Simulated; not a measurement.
Species: neutral chlorine. Configuration: [Ne] 3s2 3p5. Method: non-relativistic Kohn-Sham, LDA (Slater exchange, Perdew-Wang correlation), spin-unpolarised, spherical densities, point nucleus; computed with a radial shooting solver on a logarithmic mesh with Libxc functionals.

Normalised radial functions P(r) = r R(r), r in bohr:

```
   r/bohr * 2s, o 3s, + 3p (the largest magnitude, 1.55, reaches the edge; | marks zero, & curves that meet)
  0.00378                             +o*
 0.004805                             +o *
 0.006158                             +o  *
 0.007828                             +o   *
  0.01003                             + o   *
  0.01275                             + o    *
  0.01634                             +  o    *
  0.02077                             +  o      *
  0.02662                             +   o      *
  0.03384                             |+  o       *
  0.04337                             |+  o        *
  0.05513                             |+  o        *
  0.07065                             | +o       *
  0.09053                             | o+    *
   0.1151                             |o* +
   0.1475                        *  o |    +
   0.1875                *       o    |     +
   0.2403        *             o      |     +
   0.3054   *                 o       |     +
   0.3914  *                    o     |   +
   0.4976     *                    o  |+
   0.6376            *             +  |  o
   0.8106                   * +       |        o
    1.039                 +      *    |             o
     1.32                +          * |              o
    1.692                +            *            o
    2.168                  +          *        o
    2.756                      +      *    o
    3.532                         +   * o
     4.49                           + *o
    5.754                            +&
```

2s: eigenvalue -250.01 eV, 1 radial node at r = 0.125 bohr, <r> = 0.448 bohr, 90 % of the charge inside 0.701 bohr. 3s: eigenvalue -20.527 eV, 2 radial nodes at r = 0.122, 0.559 bohr, <r> = 1.54 bohr, 90 % of the charge inside 2.35 bohr. 3p: eigenvalue -8.716 eV, 1 radial node at r = 0.530 bohr, <r> = 1.84 bohr, 90 % of the charge inside 2.94 bohr.

Time and hardware: the calculation behind this needed 0.05 s on one thread (processor not recorded).
